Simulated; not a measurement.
Ideal-gas functions of `C=[CH][AlH][Cl]` at 800 K and 1 bar, from a frequency run at PBE0-D4/def2-TZVP.

Molar mass 90.49 g/mol, point group Cs (symmetry number 1), electronic degeneracy 1, moments of inertia 58.677, 193.022, 251.699 u Å². Harmonic wavenumbers (cm⁻¹, unscaled): 108, 115, 322, 359, 499, 533, 604, 706, 1006, 1027, 1060, 1285, 1439, 1645, 1963, 3114, 3128, 3198.

Use S(trans) = R[1.5 ln M + 2.5 ln T − 1.1517]; rotational temperatures θ = 24.2544 K / I; S(rot) = R[ln(√π/σ · √(T³/θAθBθC)) + 1.5]; for each mode x = 1.438777 ν̃/T, S = R[x/(eˣ − 1) − ln(1 − e⁻ˣ)] and H = RT x/(eˣ − 1); 1 cm⁻¹ = 0.0119627 kJ/mol; R = 8.31446 J/(mol·K).

Task: By hand: the entropy, in J/(mol·K).

Result: Translation 185.6. Rotation: θ = 0.4134, 0.1257, 0.0964 K, giving 122.6. Vibration, mode by mode: 21.95, 21.43, 12.97, 12.09, 9.49, 8.98, 8.02, 6.87, 4.43, 4.30, 4.10, 2.98, 2.40, 1.79, 1.13, 0.20, 0.20, 0.18, in all 123.5. Electronic 0.0. Sum 431.7 J/(mol·K).

Task: By hand: H − E and G − E in kJ/mol, counted from the electronic energy.

Result: Zero-point energy ½ × 22111 × 0.0119627 = 132.3; thermal vibration 48.9; translation, rotation and pV give 4 RT = 26.6. H − E = 207.8 kJ/mol, and G − E = 207.8 − 800 × 431.7/1000 = -137.6 kJ/mol.

Vibration gives 29 % of the entropy, 43.4 J/(mol·K) of it from the modes under 150 cm⁻¹: soft modes count most, and the harmonic formula is weakest for them. The sum counts one conformer and one mirror image; others add a mixing term.

Wall-clock times of runs on this molecule (8 atoms): PBE0-D4/def2-TZVP relaxation, 25 s; PBE0-D4/def2-TZVP vibrational analysis, 2.1 min. They ran on 2 threads (processor not recorded). The program was a development build.
